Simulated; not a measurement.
Consider the formal exchange of groups at a Ge–C bond: `C[CH]([AlH2])[GeH3]` + `CC#CCC` → `CC#[C][GeH3]` + `CC[CH](C)[AlH2]`.

Gas-phase electronic energies from the program, PBE0-D4/def2-TZVP geometries. CCSD(T)/CBS adds triple-zeta CCSD(T) − MP2 to the extrapolated MP2 energy (def2 sets, frozen cores). DFT in def2-TZVPP. B3LYP here is the variant with VWN-RPA as its local correlation; programs differ in this. For Ge outer-core shells are correlated without core-valence functions, which leaves a few kJ/mol of doubt a bond. Scalar relativity is left out up to krypton. One conformer a species, not always the lowest.

(1) Is it downhill or uphill in electronic energy at CCSD(T)/CBS, and by how much? (Estimate.)

(2) What do these levels give: PBE-D4, B3LYP-D4, ωB97M-V, B2PLYP, PBE0, SCS-MP2/def2-TZVPP? (Best estimate.)

Largest T1 diagnostic among the species: 0.012.

Answers

(1) The program gave: Nearly level: ΔE = +2.3 kJ/mol.

(2) The program gave: PBE-D4 5.6, B3LYP-D4 3.4, ωB97M-V -0.6, B2PLYP 1.6, PBE0 5.4, SCS-MP2/def2-TZVPP -2.9 kJ/mol.

Wall times of runs on species here (10 to 16 atoms): PBE-D4/def2-TZVPP single point (4 runs), 1.6 to 4.2 s each; CCSD(T)/def2-TZVPP single point (4 runs), 75 s to 11 min each. They ran on 4 threads of Arm Neoverse V2 or Intel Xeon Platinum 8488C. The hosts were shared with other jobs. The program was a development build.
